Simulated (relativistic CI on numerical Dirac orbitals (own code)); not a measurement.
## Slater and spin-orbit integrals, Mt⁹⁰⁺

Calculated at this level of theory: Dirac-Coulomb-Breit CI, orbitals from a KLI potential per configuration, model QED (radiative potential, 1s self-energy scaled to tabulated hydrogen-like ionisation energies), unscaled Slater integrals (own radial code, finite nucleus).

Slater integrals F^k, G^k are unscaled and averaged over j, outside the closed core [Ne]; ζ comes from projecting the Hamiltonian with its Breit term on Σ l·s of the shell.

- 3s2 3p6 3d: ζ(3d) = 1.4906e+06 cm⁻¹; <r>(3d) = 0.1034, <r^2>(3d) = 0.01236 (bohr units).
- 3s2 3p5 3d2: ζ(3p) = 1.3381e+07, F^2(3d,3d) = 987850, F^4(3d,3d) = 638500, F^2(3p,3d) = 860770, G^1(3p,3d) = 912040, G^3(3p,3d) = 606560, ζ(3d) = 1.4843e+06 cm⁻¹; <r>(3p) = 0.1119, <r^2>(3p) = 0.01473, <r>(3d) = 0.1034, <r^2>(3d) = 0.01237 (bohr units).
- 3s 3p6 3d2: F^2(3d,3d) = 987790, F^4(3d,3d) = 638450, G^2(3s,3d) = 775740, ζ(3d) = 1.4897e+06 cm⁻¹; <r>(3s) = 0.1072, <r^2>(3s) = 0.01331, <r>(3d) = 0.1034, <r^2>(3d) = 0.01237 (bohr units).

**Question.** Give the Racah parameters of the d shell in 3s2 3p5 3d2.

**Answer.** B = F²/49 − 5F⁴/441 = 12921 cm⁻¹ and C = 35F⁴/441 = 50674 cm⁻¹.

Averages of the first 10 configurations, taken without configuration mixing, which lowers the lowest level and can move excited configurations by several eV; other configurations of the list can lie among them:

```json
{"Configuration": "3s2 3p6 3d", "Parity": "even", "States": "10", "Average energy above the lowest level (eV)": "278.9"}
{"Configuration": "3s2 3p5 3d2", "Parity": "odd", "States": "270", "Average energy above the lowest level (eV)": "1835.9"}
{"Configuration": "3s 3p6 3d2", "Parity": "even", "States": "90", "Average energy above the lowest level (eV)": "3908.0"}
{"Configuration": "3s2 3p6 4s", "Parity": "even", "States": "2", "Average energy above the lowest level (eV)": "4965.8"}
{"Configuration": "3s2 3p6 4p", "Parity": "odd", "States": "6", "Average energy above the lowest level (eV)": "5771.6"}
{"Configuration": "3s2 3p6 4d", "Parity": "even", "States": "10", "Average energy above the lowest level (eV)": "6403.7"}
{"Configuration": "3s2 3p5 3d 4s", "Parity": "odd", "States": "120", "Average energy above the lowest level (eV)": "6508.0"}
{"Configuration": "3s2 3p6 4f", "Parity": "odd", "States": "14", "Average energy above the lowest level (eV)": "6683.4"}
{"Configuration": "3s2 3p5 3d 4p", "Parity": "even", "States": "360", "Average energy above the lowest level (eV)": "7314.4"}
{"Configuration": "3p6 3d3", "Parity": "even", "States": "120", "Average energy above the lowest level (eV)": "7556.7"}
```

The calculation behind this took 0.43 s on one thread of Intel Xeon 6975P-C (Granite Rapids). The host was shared, so the time is rough.
